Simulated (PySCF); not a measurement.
**Computed structure and properties of Lr2N2**

System: Lr2N2 (singlet); start: template (D2h). Method: PySCF 2.14.0, RKS PBE0, Lr Stuttgart RSC 1997 with ECP60, N def2-SVP; non-relativistic Hamiltonian with scalar-relativistic core potentials where named; density fitting; no spin-orbit coupling.

Input of the relaxation:

```python
mol = gto.M(atom='''
Lr     0.00000     0.00000     1.61700
Lr    -0.00000    -0.00000    -1.61700
N      1.38280    -0.00000    -0.00000
N     -1.38280     0.00000     0.00000''',
    basis={'Lr': 'Stuttgart RSC 1997', 'N': 'def2-SVP'},
    ecp={'Lr': 'Stuttgart RSC 1997'},
    charge=0, spin=0)
mf = dft.RKS(mol, xc='PBE0')
mf.grids.atom_grid = (50, 194)  # f atoms: unpruned, at least (60, 302)
mf = mf.density_fit()  # fitting sets: Lr AutoAux, N def2-universal-JKFIT
mf.conv_tol = 1e-08; mf.max_cycle = 55
mf.kernel(dm0)  # dm0: converged density of the start geometry
# quasi-Newton relaxation in Cartesian coordinates to a largest gradient under 0.00045 Eh/bohr, steps kept in the point group
```

Run from Python with OMP_NUM_THREADS=4; the lines above give its settings. Where DIIS fails, smearing, a level shift and second-order steps follow.
It took 62 s on 4 threads of AMD EPYC 9R45 96-Core Processor (Zen 5), on a shared host, from the converged density of the start.

Course of the relaxation:

```csv
step,energy above end (eV),largest force component within the symmetry (eV/Å)
0,0.7913,4.825
1,0.1113,2.030
2,0.0119,0.719
3,0.0001,0.074
4,0.0000,0.002
```

Relaxed geometry (D2h):

```xyz
4

Lr    0.0000    0.0000    1.4699
Lr    0.0000    0.0000   -1.4699
N     1.3763    0.0000    0.0000
N    -1.3763    0.0000    0.0000
```

```csv
contact,Å
Lr1–N3 (N),2.014
Lr1–N4 (N),2.014
```

On the finer grid (75, 302):

```yaml
HOMO: -4.52 eV
LUMO: -2.12 eV
Dipole_about_the_centre_of_mass: 0.00 D
Set_of_Mulliken_populations_of_Lr1_outside_the_core_potential: s 4.60, p 12.26, d 11.53, f 14.05
D3_BJ_dispersion_energy_not_in_the_energies: -0.094 eV
```

```tsv
atom	Mulliken (e)	Löwdin (e)	spin (e)
Lr1	0.57	0.11	0.00
Lr2	0.57	0.11	0.00
N3	-0.57	-0.11	0.00
N4	-0.57	-0.11	0.00
```

On the grid (50, 194), as all that follows. Harmonic modes: a minimum; lowest 188 cm⁻¹ (negative: unstable), highest 737 cm⁻¹, zero-point energy 0.177 eV.

Rigid scan of N along the line from its metal:

```tsv
distance to N3 (Å)	energy (eV)
1.71	1.402
1.81	0.529
1.91	0.113
2.01	0.000
2.11	0.084
2.21	0.291
2.31	0.572
2.46	1.065
```

One start shape was tried, so this needn't be the lowest isomer.
